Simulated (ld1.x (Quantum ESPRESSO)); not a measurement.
**Scattering properties, ultrasoft potential for Fe**

iron, ultrasoft, made with ld1.x (Quantum ESPRESSO) 7.5 (PBEsol, scalar-relativistic). Core [Ne], reference 3s2 3p6 3d6 4s1.5 4p0.5. Waves: 3s (bound): rcut 1.20, rcutus 1.25 bohr; 4s (bound): rcut 1.20, rcutus 1.25 bohr; 3p (bound): rcut 1.45, rcutus 1.65 bohr; 4p (bound): rcut 1.45, rcutus 1.65 bohr; 3d (bound): rcut 1.25, rcutus 1.30 bohr; 3d channel at 0.1 Ry: rcut 1.25, rcutus 1.30 bohr. Local part: all-electron potential smoothed inside 1.20 bohr (lloc = -1). Core correction: a·sin(br)/r model core, default radius (core density twice the valence density). Augmentation charge: built from norm-conserving waves at rcut, not smoothed further.

The phase is arctan(r·u′/u) with u = r·R(r), unwrapped; energies in Ry, scanned from -9 to 5 Ry. A pole is an energy at which the radial function vanishes at the test radius. The pseudo phase is shifted by a multiple of π to meet the all-electron one at the reference energy, and phase errors are pseudo minus all-electron; the curves can meet again beyond the range given. Levels narrower than the energy grid can be missing from the lists of poles.

Task: For each channel, where are the poles, and over which energies does the pseudopotential scatter like the atom?

Result:

```csv
channel,radius (bohr),reference energy (Ry),"poles, all-electron","poles, pseudo",unbroken range about the reference energy with phases within 0.05 rad,phase error 1 Ry above the reference energy (rad)
s,1.80,-0.43,-6.79,"-6.77, -5.51",not even at the reference energy,+0.833
p,1.80,-0.13,-4.19,"-4.12, -1.81, 0.10",not even at the reference energy,-2.627
d,1.80,-0.62,0.03,0.07,above -0.6,+0.010
```

A Bessel basis up to 400 Ry misses an occupied level by 3.84 Ry, so cutoffs and ghosts were not judged. Its overlap operator is not positive definite in a basis up to 400 Ry (lowest eigenvalue p -80.55), so the file is unfit for use: the generalised eigenproblem breaks down once the basis is large enough, and its test numbers describe a broken file. The potential misses its own reference levels by up to 1.8 eV, so it is not fit for use.

Phases in the d channel:

| E (Ry) | all-electron | pseudo |
| --- | --- | --- |
| -9.00 | 1.386 | 1.385 |
| -8.76 | 1.383 | 1.383 |
| -8.52 | 1.381 | 1.380 |
| -8.28 | 1.378 | 1.377 |
| -8.04 | 1.375 | 1.375 |
| -7.80 | 1.372 | 1.371 |
| -7.56 | 1.369 | 1.368 |
| -7.32 | 1.365 | 1.365 |
| -7.08 | 1.362 | 1.361 |
| -6.84 | 1.358 | 1.357 |
| -6.60 | 1.354 | 1.353 |
| -6.36 | 1.350 | 1.349 |
| -6.12 | 1.345 | 1.345 |
| -5.88 | 1.341 | 1.340 |
| -5.64 | 1.336 | 1.335 |
| -5.40 | 1.330 | 1.329 |
| -5.16 | 1.324 | 1.323 |
| -4.92 | 1.318 | 1.317 |
| -4.68 | 1.311 | 1.310 |
| -4.44 | 1.303 | 1.302 |
| -4.20 | 1.294 | 1.293 |
| -3.96 | 1.285 | 1.284 |
| -3.72 | 1.274 | 1.273 |
| -3.48 | 1.262 | 1.260 |
| -3.24 | 1.248 | 1.246 |
| -3.00 | 1.231 | 1.230 |
| -2.76 | 1.212 | 1.210 |
| -2.52 | 1.187 | 1.185 |
| -2.28 | 1.156 | 1.154 |
| -2.04 | 1.115 | 1.112 |
| -1.80 | 1.056 | 1.054 |
| -1.56 | 0.966 | 0.964 |
| -1.32 | 0.805 | 0.807 |
| -1.08 | 0.467 | 0.483 |
| -0.84 | -0.266 | -0.213 |
| -0.60 | -1.000 | -0.955 |
| -0.36 | -1.342 | -1.315 |
| -0.12 | -1.506 | -1.488 |
| 0.12 | -1.602 | -1.589 |
| 0.36 | -1.667 | -1.657 |
| 0.60 | -1.717 | -1.708 |
| 0.84 | -1.758 | -1.751 |
| 1.08 | -1.795 | -1.789 |
| 1.32 | -1.830 | -1.824 |
| 1.56 | -1.865 | -1.860 |
| 1.80 | -1.902 | -1.897 |
| 2.04 | -1.942 | -1.937 |
| 2.28 | -1.986 | -1.982 |
| 2.52 | -2.037 | -2.034 |
| 2.76 | -2.098 | -2.096 |
| 3.00 | -2.173 | -2.172 |
| 3.24 | -2.267 | -2.268 |
| 3.48 | -2.388 | -2.392 |
| 3.72 | -2.545 | -2.554 |
| 3.96 | -2.750 | -2.766 |
| 4.20 | -3.002 | -3.028 |
| 4.44 | -3.283 | -3.316 |
| 4.68 | -3.554 | -3.588 |
| 4.92 | -3.783 | -3.816 |

The run behind this took 2.9 s of wall time on one thread (processor not recorded).
